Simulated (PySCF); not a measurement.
Working with the constants of GaAt⁺

UHF-CCSD(T) constants of GaAt⁺, ²Π (doublet), unpaired electrons π ↑ (basis Ga cc-pVDZ-PP with ECP10, At cc-pVDZ-PP with ECP60; scalar-relativistic core potentials; PySCF 2.14; masses 68.9256 and 209.9871 u):

| Quantity | Value |
| --- | --- |
| ωe | 92.5 cm⁻¹ |
| ωexe | 0.497 cm⁻¹ |
| Be | 0.031121 cm⁻¹ |
| αe | 0.000186 cm⁻¹ |
| D (centrifugal) | 1.41e-08 cm⁻¹ |

Question: Give the vibrational terms G(v) and spacings up to v = 6.

Answer: G(v) = ωe(v+½) − ωexe(v+½)².

```json
{"v": "0", "G(v) (cm⁻¹)": "46.1", "G(v) − G(v−1)": "", "Bv (cm⁻¹)": "0.03103"}
{"v": "1", "G(v) (cm⁻¹)": "137.6", "G(v) − G(v−1)": "91.5", "Bv (cm⁻¹)": "0.03084"}
{"v": "2", "G(v) (cm⁻¹)": "228.1", "G(v) − G(v−1)": "90.5", "Bv (cm⁻¹)": "0.03066"}
{"v": "3", "G(v) (cm⁻¹)": "317.7", "G(v) − G(v−1)": "89.5", "Bv (cm⁻¹)": "0.03047"}
{"v": "4", "G(v) (cm⁻¹)": "406.2", "G(v) − G(v−1)": "88.5", "Bv (cm⁻¹)": "0.03028"}
{"v": "5", "G(v) (cm⁻¹)": "493.7", "G(v) − G(v−1)": "87.5", "Bv (cm⁻¹)": "0.03010"}
{"v": "6", "G(v) (cm⁻¹)": "580.3", "G(v) − G(v−1)": "86.5", "Bv (cm⁻¹)": "0.02991"}
```

Correlated steps freeze 8 core orbitals. Spin–orbit coupling is left out, which matters for elements this heavy, above all for dissociation energies. The state was picked by a PBE0 search and need not be the measured ground state.
